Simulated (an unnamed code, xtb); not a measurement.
## CH2CaMgSi: which of two structures lies lower

Structure I: a singlet given by its coordinates. Structure II: a singlet given by its coordinates. Both are isolated molecules in the gas phase, relaxed with r2SCAN-D4/def2-SVP.

I (Å):

```xyz
6

C    -0.8509   -0.3903   -1.0359
Ca    1.2665    0.9161   -1.1844
Mg    1.1559   -0.3777    1.9113
Si   -0.9282    0.5905    0.4978
H    -1.1428   -1.4531   -1.0764
H    -0.9284    0.0607   -2.0485
```

Close contacts (Å): C1–Ca2 2.49, C1–Si4 1.82, Ca2–Mg3 3.36, Ca2–Si4 2.78, Mg3–Si4 2.70, C1–H5 1.10, C1–H6 1.11, Ca2–H6 2.51.

II (Å):

```yaml
atoms:
  - { symbol: C, position_ang: [1.1492, 3.2198, -1.4006] }
  - { symbol: Ca, position_ang: [-0.5203, 2.0811, -0.2543] }
  - { symbol: Mg, position_ang: [2.1663, 2.6297, -3.0653] }
  - { symbol: Si, position_ang: [1.5804, 4.7344, -0.7763] }
  - { symbol: H, position_ang: [2.9725, 2.0688, -4.4560] }
  - { symbol: H, position_ang: [-1.6740, 0.4199, -0.1205] }
```

Close contacts (Å): C1–Ca2 2.32, C1–Mg3 2.04, C1–Si4 1.69, Ca2–Si4 3.42, Mg3–Si4 3.16, Ca2–H6 2.03, Mg3–H5 1.70.

Energies in hartree; the thermal terms are from r2SCAN-D4/def2-SVP harmonic frequencies (ideal gas, rigid rotor, one conformer each, 298.15 K, 1 atm) and include the zero-point energy:

```
                                I            II
E, CCSD(T)/def2-TZVP  −1205.009083  −1205.008994
   zero-point energy      0.024935      0.014074
        H(298 K) − E      0.032242      0.022825
        G(298 K) − E     −0.006152     −0.019791
```

Question: Work out ΔE, ΔE₀, ΔH and ΔG for I → II in kcal/mol (1 Eh = 627.51 kcal/mol) and the equilibrium ratio [II]/[I].

Answer: 1. ΔE = −1205.008994 − (−1205.009083) = +0.000089 Eh = +0.06 kcal/mol.
2. ΔE₀ = ΔE + ΔZPE = +0.000089 + (−0.010861) Eh = −6.76 kcal/mol.
3. ΔH = ΔE + (−0.009417) Eh = −5.85 kcal/mol.
4. ΔG = ΔE + (−0.013639) Eh = −8.50 kcal/mol, so ΔS = (ΔH − ΔG)/T = +37.2 J/(mol K).
5. kT = 0.9442 mEh, so K = [II]/[I] = exp(−ΔG/kT) = exp(+14.35) ≈ 1.7 × 10^6.

Structure II is favoured at this temperature, against the order of the electronic energies. An error of 1 kcal/mol in ΔG would change K by a factor of 5.4. Large T1 diagnostics make the coupled-cluster value less sure. Mirror images and further conformers aren't counted.

Other levels gave ΔE = +1.0 (r2SCAN-D4/def2-SVP); −16.7 (HF/def2-TZVP); −4.5 (MP2/def2-TZVP) kcal/mol. The correlated steps freeze 12 core orbitals; the last core shell of Ca and Mg is correlated, in a basis made for valence electrons. Programs: unnamed code.

Hardware: 12 runs behind this (inputs of 6 atoms), on one thread of Intel Xeon Platinum 8375C (Ice Lake). The unnamed code was a development build.
